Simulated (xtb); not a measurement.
xtb input (GFN1-xTB):

```bash
xtb mol.xyz --gfn 1 --sp --chrg -1 --uhf 1
```
mol.xyz:
```
2

N     -0.00000000    -0.00000000    -1.05712003
P      0.00000000     0.00000000     0.49332268
```

Output:

```
-----------------------------------------------------------
     |                   =====================                   |
     |                           x T B                           |
     |                   =====================                   |
     |                         S. Grimme                         |
     |          Mulliken Center for Theoretical Chemistry        |
     |                    University of Bonn                     |
      -----------------------------------------------------------

   xtb is free software: you can redistribute it and/or modify it under
   the terms of the GNU Lesser General Public License as published by
   the Free Software Foundation, either version 3 of the License, or
   (at your option) any later version.

   xtb is distributed in the hope that it will be useful,
   but WITHOUT ANY WARRANTY; without even the implied warranty of
   MERCHANTABILITY or FITNESS FOR A PARTICULAR PURPOSE.  See the
   GNU Lesser General Public License for more details.

   Cite this work as:
   * C. Bannwarth, E. Caldeweyher, S. Ehlert, A. Hansen, P. Pracht,
     J. Seibert, S. Spicher, S. Grimme, WIREs Comput. Mol. Sci., 2020, 11,
     e01493. DOI: 10.1002/wcms.1493

   for GFN2-xTB:
   * C. Bannwarth, S. Ehlert and S. Grimme., J. Chem. Theory Comput., 2019,
     15, 1652-1671. DOI: 10.1021/acs.jctc.8b01176
   for GFN1-xTB:
   * S. Grimme, C. Bannwarth, P. Shushkov, J. Chem. Theory Comput., 2017,
     13, 1989-2009. DOI: 10.1021/acs.jctc.7b00118
   for GFN0-xTB:
   * P. Pracht, E. Caldeweyher, S. Ehlert, S. Grimme, ChemRxiv, 2019, preprint.
     DOI: 10.26434/chemrxiv.8326202.v1
   for GFN-FF:
   * S. Spicher and S. Grimme, Angew. Chem. Int. Ed., 2020, 59, 15665-15673.
     DOI: 10.1002/anie.202004239

   for ALPB and GBSA implicit solvation:
   * S. Ehlert, M. Stahn, S. Spicher, S. Grimme, J. Chem. Theory Comput.,
     2021, 17, 4250-4261. DOI: 10.1021/acs.jctc.1c00471

   for ddCOSMO and CPCM-X implicit solvation:
   * M. Stahn, S. Ehlert, S. Grimme, J. Phys. Chem. A,
     2023, XX, XXXX-XXXX. DOI: 10.1021/acs.jpca.3c04382

   for DFT-D4:
   * E. Caldeweyher, C. Bannwarth and S. Grimme, J. Chem. Phys., 2017,
     147, 034112. DOI: 10.1063/1.4993215
   * E. Caldeweyher, S. Ehlert, A. Hansen, H. Neugebauer, S. Spicher,
     C. Bannwarth and S. Grimme, J. Chem. Phys., 2019, 150, 154122.
     DOI: 10.1063/1.5090222
   * E. Caldeweyher, J.-M. Mewes, S. Ehlert and S. Grimme, Phys. Chem. Chem. Phys.
     2020, 22, 8499-8512. DOI: 10.1039/D0CP00502A

   for sTDA-xTB:
   * S. Grimme and C. Bannwarth, J. Chem. Phys., 2016, 145, 054103.
     DOI: 10.1063/1.4959605

   in the mass-spec context:
   * V. Asgeirsson, C. Bauer and S. Grimme, Chem. Sci., 2017, 8, 4879.
     DOI: 10.1039/c7sc00601b
   * J. Koopman and S. Grimme, ACS Omega 2019, 4, 12, 15120-15133.
     DOI: 10.1021/acsomega.9b02011

   for metadynamics refer to:
   * S. Grimme, J. Chem. Theory Comput., 2019, 155, 2847-2862
     DOI: 10.1021/acs.jctc.9b00143

   for SPH calculations refer to:
   * S. Spicher and S. Grimme, J. Chem. Theory Comput., 2021, 17, 1701-1714
     DOI: 10.1021/acs.jctc.0c01306

   for ONIOM refer to:
   * C. Plett, A. Katbashev, S. Ehlert, S. Grimme, M. Bursch,
     Phys. Chem. Chem. Phys., 2023, 25, 17860-17868. DOI: 10.1039/D3CP02178E

   for DIPRO refer to:
   * J. Kohn, N. Gildemeister, S. Grimme, D. Fazzi, A. Hansen,
     J. Chem. Phys., 2023, just accepted.

   for PTB refer to:
   * S. Grimme, M. Mueller, A. Hansen, J. Chem. Phys., 2023, 158, 124111.
     DOI: 10.1063/5.0137838

   with help from (in alphabetical order)
   P. Atkinson, C. Bannwarth, F. Bohle, G. Brandenburg, E. Caldeweyher
   M. Checinski, S. Dohm, S. Ehlert, S. Ehrlich, I. Gerasimov, C. Hölzer
   A. Katbashev, J. Kohn, J. Koopman, C. Lavigne, S. Lehtola, F. März, M. Müller,
   F. Musil, H. Neugebauer, J. Pisarek, C. Plett, P. Pracht, F. Pultar,
   J. Seibert, P. Shushkov, S. Spicher, M. Stahn, M. Steiner, T. Strunk,
   J. Stückrath, T. Rose, and J. Unsleber

   ID    Z sym.   atoms
    1    7 N      1
    2   15 P      2

           -------------------------------------------------
          |                Calculation Setup                |
           -------------------------------------------------

           -------------------------------------------------
          |                 G F N 1 - x T B                 |
           -------------------------------------------------

        Reference                      10.1021/acs.jctc.7b00118
      * Hamiltonian:
        H0-scaling (s, p, d)           1.850000    2.250000    2.000000
        zeta-weighting                 0.000000
      * Dispersion:
        s8                             2.400000
        a1                             0.630000
        a2                             5.000000
        s9                             0.000000
      * Repulsion:
        kExp                           1.500000
        rExp                           1.000000
      * Coulomb:
        alpha                          2.000000
        third order                    atomic
        anisotropic                    false
      * Halogen bond correction:
        rad-scale                      1.300000
        damping                        0.440000

          ...................................................
          :                      SETUP                      :
          :.................................................:
          :  # basis functions                  14          :
          :  # atomic orbitals                  13          :
          :  # shells                            5          :
          :  # electrons                        11          :
          :  # halogen bonds                     0          :
          :  max. iterations                   250          :
          :  Hamiltonian                  GFN1-xTB          :
          :  restarted?                      false          :
          :  GBSA solvation                  false          :
          :  PC potential                    false          :
          :  electronic temp.          300.0000000     K    :
          :  accuracy                    1.0000000          :
          :  -> integral cutoff          0.2500000E+02      :
          :  -> integral neglect         0.1000000E-07      :
          :  -> SCF convergence          0.1000000E-05 Eh   :
          :  -> wf. convergence          0.2000000E-04 e    :
          :  Broyden damping             0.4000000          :
          :  net charge                         -1          :
          :  unpaired electrons                  1          :
          ...................................................

 iter      E             dE          RMSdq      gap      omega  full diag
   1     -5.7937254 -0.579373E+01  0.114E+01    0.00       0.0  T
   2     -5.6838562  0.109869E+00  0.983E+00    0.00       1.0  T
   3     -5.8601891 -0.176333E+00  0.676E+00    0.00       1.0  T
   4     -5.9181575 -0.579685E-01  0.142E-01    0.00       1.0  T
   5     -5.9181793 -0.217633E-04  0.650E-02    0.00       1.1  T
   6     -5.9181844 -0.507941E-05  0.159E-03    0.00      44.4  T
   7     -5.9181844 -0.355319E-08  0.397E-04    0.00     178.2  T
   8     -5.9181844 -0.147914E-09  0.478E-06    0.00   14793.4  T
   9     -5.9181844 -0.675016E-13  0.610E-07    0.00  100000.0  T

   *** convergence criteria satisfied after 9 iterations ***

         #    Occupation            Energy/Eh            Energy/eV
      -------------------------------------------------------------
         1        2.0000           -0.3753396             -10.2135
         2        2.0000           -0.2545358              -6.9263
         3        2.0000           -0.0737993              -2.0082
         4        2.0000           -0.0737993              -2.0082
         5        2.0000           -0.0609459              -1.6584
         6        0.5000            0.0701546               1.9090 (HOMO)
         7        0.5000            0.0701546               1.9090 (LUMO)
         8                          0.2654591               7.2235
         9                          0.3600893               9.7985
        10                          0.3600893               9.7985
        11                          0.4902140              13.3394
       ...                                ...                  ...
        13                          1.5339820              41.7418
      -------------------------------------------------------------
                  HL-Gap            0.0000000 Eh            0.0000 eV
             Fermi-level            0.0373795 Eh            1.0171 eV

 SCC (total)                   0 d,  0 h,  0 min,  0.002 sec
 SCC setup                      ...        0 min,  0.000 sec (  4.264%)
 Dispersion                     ...        0 min,  0.000 sec (  2.415%)
 classical contributions        ...        0 min,  0.000 sec (  1.209%)
 integral evaluation            ...        0 min,  0.000 sec ( 22.620%)
 iterations                     ...        0 min,  0.001 sec ( 45.694%)
 molecular gradient             ...        0 min,  0.000 sec ( 17.036%)
 printout                       ...        0 min,  0.000 sec (  6.220%)

         :::::::::::::::::::::::::::::::::::::::::::::::::::::
         ::                     SUMMARY                     ::
         :::::::::::::::::::::::::::::::::::::::::::::::::::::
         :: total energy              -5.886918063023 Eh    ::
         :: gradient norm              0.010790419967 Eh/a0 ::
         :: HOMO-LUMO gap              0.000000000000 eV    ::
         ::.................................................::
         :: SCC energy                -5.918184378924 Eh    ::
         :: -> electrostatic           0.221049859807 Eh    ::
         :: repulsion energy           0.031558984154 Eh    ::
         :: dispersion energy         -0.000292668253 Eh    ::
         :: halogen bond corr.         0.000000000000 Eh    ::
         :: add. restraining           0.000000000000 Eh    ::
         :: total charge              -1.000000000000 e     ::
         :::::::::::::::::::::::::::::::::::::::::::::::::::::

           -------------------------------------------------
          |                Property Printout                |
           -------------------------------------------------

    * Orbital Energies and Occupations

         #    Occupation            Energy/Eh            Energy/eV
      -------------------------------------------------------------
         1        2.0000           -0.3753396             -10.2135
         2        2.0000           -0.2545358              -6.9263
         3        2.0000           -0.0737993              -2.0082
         4        2.0000           -0.0737993              -2.0082
         5        2.0000           -0.0609459              -1.6584
         6        0.5000            0.0701546               1.9090 (HOMO)
         7        0.5000            0.0701546               1.9090 (LUMO)
         8                          0.2654591               7.2235
         9                          0.3600893               9.7985
        10                          0.3600893               9.7985
        11                          0.4902140              13.3394
        12                          0.4902140              13.3394
        13                          1.5339820              41.7418
      -------------------------------------------------------------
                  HL-Gap            0.0000000 Eh            0.0000 eV
             Fermi-level            0.0373795 Eh            1.0171 eV

  Mulliken/CM5 charges         n(s)   n(p)   n(d)
     1N    -0.80796 -0.86655   1.698  4.110  0.000
     2P    -0.19204 -0.13345   1.866  3.034  0.292

Wiberg/Mayer (AO) data.
largest (>0.10) Wiberg bond orders for each atom

 ---------------------------------------------------------------------------
Note: The following floating-point exceptions are signalling: IEEE_DENORMAL
normal termination of xtb
     #   Z sym  total        # sym  WBO       # sym  WBO       # sym  WBO
 ---------------------------------------------------------------------------
     1   7 N    2.524 --     2 P    2.524
     2  15 P    2.524 --     1 N    2.524
 ---------------------------------------------------------------------------

Topologies differ in total number of bonds
Writing topology from bond orders to xtbtopo.mol

 dipole moment from electron density (au)
     X       Y       Z
  -0.0000   0.0000   1.8669  total (Debye):    4.745

           -------------------------------------------------
          | TOTAL ENERGY               -5.886918063023 Eh   |
          | GRADIENT NORM               0.010790419967 Eh/α |
          | HOMO-LUMO GAP               0.000000000000 eV   |
           -------------------------------------------------

------------------------------------------------------------------------
------------------------------------------------------------------------
 total:
 SCF:
```
